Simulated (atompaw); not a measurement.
**What one change does to a pseudopotential (americium, PAW (atompaw))**

americium, PAW, made with atompaw 4.2.0.5 (PBEsol, scalar-relativistic). Core [Xe] 4f14 5d10, reference 5f7 6s2 6p6 6d0 7s1.5 7p0.5. Waves: 6s (bound): rc 1.55 bohr; 7s (bound): rc 3.00 bohr; 6p (bound): rc 2.30 bohr; 7p (bound): rc 2.60 bohr; 6d (bound, empty): rc 3.00 bohr; 6d channel at 2.25 Ry: rc 3.00 bohr; 5f (bound): rc 1.70 bohr; 5f channel at 1.75 Ry: rc 3.00 bohr. Local part: troulliermartins scheme with l = 4 at 0 Ry, radius 2.95 bohr. Core correction: smooth core density matched at 2.60 bohr. Augmentation charge: sinc compensation charge, radius 2.90 bohr; PAW radius 3.00 bohr; waves and projectors: custom rrkj vanderbiltortho.

Change: local potential troulliermartins scheme with l = 4 at 0 Ry, radius 2.58 bohr.

Cutoffs: the cutoffs (Ry, on a coarse ladder) from which the occupation-weighted sum of valence levels, in a spherical-Bessel basis at the reference potential, stays within 10 and 1 mRy of its value at 400 Ry; they do not see the model core or the augmentation charge, which bear on the density cutoff.

Question: What does the change do?

Answer: The potential gets neither clearly harder nor softer (50 Ry and 90 Ry → 50 Ry and 90 Ry); the range in which the d phases agree narrows (upper end at the end of the scan → 3.3); neither file shows a bound ghost.

| quantity | base | changed |
| --- | --- | --- |
| cutoff, loose | 50 Ry | 50 Ry |
| cutoff, tight | 90 Ry | 90 Ry |
| bound ghosts | none | none |
| s: phases at 3.01 bohr within 0.05 rad from the reference energy up to (Ry; the scan ends near 5) | 1.6 | 1.0 |
| p: phases at 3.01 bohr within 0.05 rad from the reference energy up to (Ry; the scan ends near 5) | 4.0 | to the end of the scan |
| d: phases at 3.01 bohr within 0.05 rad from the reference energy up to (Ry; the scan ends near 5) | to the end of the scan | 3.3 |
| f: phases at 3.01 bohr within 0.05 rad from the reference energy up to (Ry; the scan ends near 5) | to the end of the scan | to the end of the scan |
| lowest overlap eigenvalue by channel | s 0.38, p 0.15, d 0.22, f 0.62 | s 0.37, p 0.12, d 0.14, f 0.60 |

 The cutoffs see the waves, projectors and local potential, not the compensation charge or the core.

Timing: of two timed runs behind this, the shorter needed 18 s of wall time and the longer 19 s, on one thread (processor not recorded).
